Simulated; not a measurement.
Values are calculated unless marked as measured or tabulated.
Species: Rf4+. Configuration: [Rn] 5f14 (the NIST ground configuration). Level of theory: Dirac Kohn-Sham, exchange-only B88, spin-unpolarised, spherical densities, finite nucleus; Fermi nuclear charge, rms radius 5.95 fm (estimated from 0.836 A^(1/3) + 0.57 fm) (a radial shooting solver on a logarithmic mesh with Libxc functionals).

Normalised radial functions P(r) = r R(r) (large component), r in bohr:

r	6s1/2	6p1/2	7s1/2
0.0008971	0.0997	0.0223	0.0417
0.001427	0.1253	0.0326	0.0524
0.002269	0.1493	0.0483	0.0625
0.003609	0.1620	0.0724	0.0677
0.00574	0.1453	0.1086	0.0608
0.009129	0.0752	0.1572	0.0314
0.01452	-0.0597	0.2043	-0.0250
0.02309	-0.2061	0.2015	-0.0862
0.03643	-0.2000	0.0704	-0.0835
0.05794	0.0945	-0.1912	0.0398
0.09215	0.3244	-0.2614	0.1354
0.1466	-0.1368	0.1850	-0.0586
0.2331	-0.3829	0.3266	-0.1569
0.3707	0.5101	-0.4521	0.2171
0.5896	0.1282	-0.1930	0.0165
0.9377	-1.0846	0.9466	-0.4020
1.491	-0.7552	0.8435	0.1965
2.372	-0.1367	0.2197	0.7515
3.742	-0.0053	0.0149	0.3976
5.952	0.0000	0.0001	0.0442

6s1/2: eigenvalue -113.78 eV, 5 radial nodes at r = 0.0121, 0.0516, 0.134, 0.291, 0.615 bohr, <r> = 1.14 bohr, 90 % of the charge inside 1.62 bohr. 6p1/2: eigenvalue -86.500 eV, 4 radial nodes at r = 0.0418, 0.126, 0.289, 0.635 bohr, <r> = 1.25 bohr, 90 % of the charge inside 1.79 bohr. 7s1/2 (empty): eigenvalue -35.197 eV, 6 radial nodes at r = 0.0121, 0.0515, 0.133, 0.289, 0.597, 1.34 bohr, <r> = 2.61 bohr, 90 % of the charge inside 3.67 bohr.

Run time: the calculation behind this took 0.27 s of wall time on one thread (processor not recorded).
